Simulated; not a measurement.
Reactions of C$_{2}$H$_{9}$AlSSi (`C[SiH2]C[S][AlH2]`).

Isolated molecules relaxed with PBE0-D4/def2-TZVP; ΔE leaves out vibrations. CCSD(T)/CBS is the MP2 limit (def2-TZVPP, def2-QZVPP) plus CCSD(T) − MP2 in def2-TZVPP, frozen cores. This one scheme is used for every species. For As outer-core shells are correlated without core-valence functions, which leaves a few kJ/mol of doubt a bond. Scalar relativity is left out up to krypton. One conformer a species, not always the lowest.

Task: Order these by ΔE at CCSD(T)/CBS, lowest first. (Best estimate.)
A. `C[SiH2]C[S][AlH2]` + H–F → `C[SiH2]CF` + `[AlH2][SH]`
B. `C[SiH2]C[S][AlH2]` + PH₃ → `C[SiH2]P` + `C[S][AlH2]`
C. `C[SiH2]C[S][AlH2]` + `NC1CC1` → `C[SiH2]C1CC1` + `NC[S][AlH2]`
D. `C[SiH2]C[S][AlH2]` + `[NH2][AlH2]` → `C[SiH2][NH][AlH2]` + `C[S][AlH2]`
E. `C[SiH2]C[S][AlH2]` + `N[SiH](N)O` → `C[SiH2][SiH](N)O` + `NC[S][AlH2]`
F. `C[SiH2]C[S][AlH2]` + `[AsH3]` → `C[SiH2]C[AsH2]` + `[AlH2][SH]`
G. `C[SiH2]C[S][AlH2]` + `C[CH2][Al]([CH3])[OH]` → `C[SiH2][Al]([CH3])[OH]` + `CCC[S][AlH2]`
H. `C[SiH2]C[S][AlH2]` + `CCOC(F)(F)F` → `C[SiH2]OC(F)(F)F` + `CCC[S][AlH2]`

Result: H (-38.7 kcal/mol), D (-20.9 kcal/mol), F (-14.8 kcal/mol), B (-12.1 kcal/mol), C (-5.3 kcal/mol), G (-2.5 kcal/mol), A (+6.5 kcal/mol), E (+31.2 kcal/mol).

Largest T1 diagnostic: 0.013, for PH₃.

Wall times of runs on species here: CCSD(T)/def2-TZVPP single point (21 runs), 0.25 s to 18 min each. They ran on 2 to 4 threads of various AMD EPYC, Arm Neoverse and Intel Xeon processors (where recorded), plus one NVIDIA H100 GPU for 3 of the runs. Some shared hosts and GPUs; development build.
